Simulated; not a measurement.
Results at the PBE0-D4/def2-TZVP geometry: size of the dipole moment (ωB97M-V/def2-TZVPP) 2.43 D; HOMO–LUMO gap (ωB97M-V/def2-TZVPP) 11.21 eV; HOMO–LUMO gap (PBE/def2-TZVPP) 5.06 eV.

Each molecule was computed in one conformer, which needn't be the lowest.

Which molecule gave them?
A. `O[SiH]1NCS1`
B. `C=CC(N)[SeH]`
C. `[CH3][SnH2][SiH2]Cl`
D. `BS[SiH2][SiH2][SiH3]`

A. The others give `C=CC(N)[SeH]`: 1.74, 10.30, 4.00; `[CH3][SnH2][SiH2]Cl`: 1.30, 10.67, 5.16; `BS[SiH2][SiH2][SiH3]`: 1.07, 10.08, 4.22.

Wall time of a run on species here: PBE0-D4/def2-TZVP vibrational analysis, 5.1 min. It ran on 4 threads of virtual AMD Turin. Shared host; development build.
